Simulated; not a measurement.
Basis-set series for C$_{3}$H$_{9}$AlSi (`C[Si]1([AlH2])CC1`). Charge 0, multiplicity 1. The geometry is a stationary point of PBE0-D4/def2-TZVP.

Z-matrix (Å, degrees):
```
C
Si 1 1.877
H 1 1.093 2 109.8
H 1 1.092 2 111.3 3 119.7
H 1 1.092 2 111.3 3 -119.7
Al 2 2.404 1 125.5 3 179.9
C 2 1.885 1 114.5 3 -26.3
C 2 1.885 1 114.5 3 26.0
H 6 1.590 2 123.6 1 0.0
H 6 1.590 2 117.0 1 -180.0
H 7 1.084 2 119.6 1 -149.5
H 7 1.086 2 116.3 1 -8.0
H 8 1.086 2 116.3 1 8.0
H 8 1.084 2 119.6 1 149.5
```

```json
{"functional": "PBE0-D4", "basis": "def2-TZVPP", "functions": "303", "energy (Eh)": "-651.30335", "HOMO (eV)": "-6.49", "LUMO (eV)": "-1.91"}
{"functional": "PBE0-D4", "basis": "def2-QZVPP", "functions": "581", "energy (Eh)": "-651.32712", "HOMO (eV)": "-6.49", "LUMO (eV)": "-1.93"}
{"functional": "ωB97M-V", "basis": "def2-TZVPP", "functions": "303", "energy (Eh)": "-651.56254", "HOMO (eV)": "-8.54", "LUMO (eV)": "-0.31"}
{"functional": "ωB97M-V", "basis": "def2-QZVPP", "functions": "581", "energy (Eh)": "-651.58556", "HOMO (eV)": "-8.55", "LUMO (eV)": "-0.42"}
```

Give the rows for def2-SVP. (An estimate is asked.)

Computed: 
```
functional     basis  functions  energy (Eh)  HOMO (eV)  LUMO (eV)
   PBE0-D4  def2-SVP        123   -650.98634      -6.49      -1.87
   ωB97M-V  def2-SVP        123   -651.23681      -8.52      -0.22
```

Wall-clock times of runs on this molecule (14 atoms): PBE0-D4/def2-SVP single point, 0.8 s; PBE0-D4/def2-TZVPP single point, 4.6 s; B97M-V/def2-TZVPP single point, 6 s; wB97M-V/def2-QZVPP single point, 15 s; wB97M-V/def2-TZVPP single point, 18 s; PBE0-D4/def2-TZVP vibrational analysis, 2.4 min. They ran on 4 threads of Arm Neoverse V1 (where recorded). Some hosts were shared with other jobs. The program was a development build.
